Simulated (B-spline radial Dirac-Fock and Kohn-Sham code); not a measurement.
**What relativity does to the binding energies of Am¹⁷⁺**

System: americium as Am¹⁷⁺, [Xe] 4f14 5d10.

Both columns are ΔSCF binding energies of the configuration average from a radial atomic solver: non-relativistic Hartree-Fock with a point nucleus, and Dirac-Fock with a finite nucleus and the Coulomb interaction alone, averaged over the two j levels with weights 2j+1.

| shell | Hartree-Fock (eV) | Dirac-Fock (eV) | shift (eV) | shift (%) |
| --- | --- | --- | --- | --- |
| 1s | 108336.7 | 126138.4 | +17801.75 | +16.43 |
| 2s | 19328.6 | 24272.6 | +4943.99 | +25.58 |
| 2p | 18704.8 | 20415.5 | +1710.66 | +9.15 |
| 3s | 5227.3 | 6508.2 | +1280.87 | +24.50 |
| 3p | 4921.1 | 5415.4 | +494.27 | +10.04 |
| 3d | 4355.1 | 4327.0 | -28.12 | -0.65 |
| 4s | 1616.4 | 1972.1 | +355.72 | +22.01 |
| 4p | 1472.4 | 1605.2 | +132.81 | +9.02 |
| 4d | 1205.4 | 1196.0 | -9.42 | -0.78 |
| 4f | 832.7 | 792.0 | -40.72 | -4.89 |
| 5s | 604.1 | 698.8 | +94.71 | +15.68 |
| 5p | 543.1 | 576.2 | +33.09 | +6.09 |
| 5d | 432.4 | 429.1 | -3.30 | -0.76 |

Relativity binds 1s, 2s, 2p, 3s, 3p, 4s, 4p, 5s, 5p more strongly, among those listed most of all 2s in relative terms, and 3d, 4d, 4f, 5d more weakly, because the contracted s and p shells screen the nucleus better.

Values without a named source are computed, but for edge energies of neutral atoms, which are taken from tables.
